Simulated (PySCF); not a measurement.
**Spinor energies of At⁴⁶⁺ (astatine, charge +46)**

Start: [Kr] 4d3; 4d3/2 filled at m_j = -1/2, +1/2, +3/2. Calculated with PySCF 2.14 in an uncontracted even-tempered set (16 s from 6.3 bohr⁻², ratio 2.8; 14 p from 8.2 bohr⁻², ratio 2.8; 9 d from 8.2 bohr⁻², ratio 2.8; 3 f from 31 bohr⁻², ratio 3): generalised Hartree-Fock with the X2C-1e Hamiltonian and a Gaussian nucleus; one run each with spin-orbit coupling (SO) switched off, then screened by Boettger's factors.

```tsv
spinor shell	electrons	ε, spin-free (eV)	ε, screened SO (eV)	weight of nominal j (screened SO)	rms radius, screened SO (bohr)
1s1/2	2	-98560.6	-98509.1	1.000	0.0172
2s1/2	2	-19891.5	-19873.3	1.000	0.0695
2p1/2	2	-17285.6	-19179.4	1.000	0.0585
2p3/2	4	-17285.6	-16568.0	1.000	0.0672
3s1/2	2	-6575.3	-6568.0	1.000	0.175
3p1/2	2	-5818.1	-6259.3	1.000	0.167
3d3/2	4	-5083.6	-5160.6	1.000	0.159
3d5/2	6	-5083.6	-5025.0	1.000	0.164
4s1/2	2	-2974.2	-2971.2	1.000	0.367
4p1/2	2	-2693.7	-2843.8	1.000	0.362
4p3/2	4	-2693.7	-2632.9	1.000	0.391
4d3/2	3	-2425.4	-2443.4	0.999	0.372
```

Q: Where does 3p3/2 lie, and what is the 3p spin-orbit splitting (screened SO)?

A: At -5644.1 eV, 615.14 eV above 3p1/2.

```json
{"quantity": "E (hartree)", "spin-free": "-21396.91961", "screened SO": "-21448.17240"}
{"quantity": "M_J", "spin-free": "3/2", "screened SO": "3/2"}
{"quantity": "⟨J²⟩", "spin-free": "6.751", "screened SO": "3.760"}
{"quantity": "⟨L²⟩", "spin-free": "12.001", "screened SO": "7.674"}
{"quantity": "⟨S²⟩", "spin-free": "3.750", "screened SO": "2.164"}
```

Each row is a mean over spinors that exchange with the open shell spreads, by up to 15.119 eV (4p1/2).

Breit and QED terms are absent; they matter most for the inner s and p1/2 levels.

Densities and radii are taken from the X2C orbitals without a picture-change correction, which distorts them close to the nucleus.

Without spin-orbit coupling the j labels of p, d and f shells carry no meaning; the spin-free column gives the mean over the occupied spinors of each nl shell, and its ⟨J²⟩ belongs to a mixture of degenerate components.

Of two timed runs behind this, the shorter took 7.4 s of wall time and the longer 21 s, on one thread of Arm Neoverse V1. The hosts were shared with other jobs. Work shared with other runs, such as the integrals, isn't counted.
